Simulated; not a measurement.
CHF2 (SMILES F[CH]F), doublet, geometry from GFN2-xTB.

The program was given this input:
Input:
```yaml
crystal:
  periodic: [false, false, false]
  atoms:
    - {symbol: C, position_ang: [0.06401414, -0.00053804, 0.50038755]}
    - {symbol: F, position_ang: [-0.08071573, 1.09566547, -0.23113025]}
    - {symbol: F, position_ang: [-0.06029074, -1.09592016, -0.23609971]}
    - {symbol: H, position_ang: [0.88497342, 0.00552047, 1.20274435]}
basis:
  gaussian:
    orbitals: cc-pVDZ
hamiltonian:
  xc: hf
magnetization: {spin_polarized: true, initial_magnetization: 1}
```

**Question.** What does this run give for the number of basis functions, total energy, <S^2>?

**Answer.** 
* **number of basis functions**: 47
* **total energy**: -237.2769 Eh
* **<S^2>**: 0.756
